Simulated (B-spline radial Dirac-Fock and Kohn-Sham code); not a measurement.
## Magnetic form factor of the 5d shell of U²³⁺

System: U²³⁺, configuration 1s2 2s2 2p6 3s2 3p6 3d10 4s2 4p6 4d10 4f14 5s2 5p6 5d1.

Level of theory: Dirac-Fock densities; an atomic code on a B-spline grid. ⟨j_K⟩ is the integral of the 5d radial density with the spherical Bessel function j_K(4πsr), s = sin θ/λ.

| s (Å⁻¹) | ⟨j0⟩ | ⟨j2⟩ | ⟨j4⟩ |
| --- | --- | --- | --- |
| 0 | 1.0000 | 0.0000 | 0.0000 |
| 0.05 | 0.9879 | 0.0048 | 0.0000 |
| 0.1 | 0.9524 | 0.0189 | 0.0001 |
| 0.15 | 0.8956 | 0.0409 | 0.0006 |
| 0.2 | 0.8208 | 0.0692 | 0.0018 |
| 0.25 | 0.7322 | 0.1013 | 0.0042 |
| 0.3 | 0.6345 | 0.1347 | 0.0082 |
| 0.35 | 0.5328 | 0.1668 | 0.0141 |
| 0.4 | 0.4316 | 0.1954 | 0.0220 |
| 0.45 | 0.3353 | 0.2184 | 0.0320 |
| 0.5 | 0.2474 | 0.2347 | 0.0438 |
| 0.6 | 0.1055 | 0.2443 | 0.0708 |
| 0.7 | 0.0151 | 0.2250 | 0.0981 |
| 0.8 | -0.0274 | 0.1847 | 0.1204 |
| 0.9 | -0.0338 | 0.1345 | 0.1333 |
| 1 | -0.0187 | 0.0847 | 0.1350 |
| 1.1 | 0.0050 | 0.0429 | 0.1262 |
| 1.2 | 0.0278 | 0.0130 | 0.1093 |
| 1.4 | 0.0531 | -0.0112 | 0.0649 |
| 1.6 | 0.0498 | -0.0042 | 0.0256 |

Radial moments of the shell: ⟨r²⟩ = 0.6588, ⟨r⁴⟩ = 0.6035, ⟨r⁶⟩ = 0.7073 in powers of bohr.

Values without a named source are computed, but for edge energies of neutral atoms, which are taken from tables.
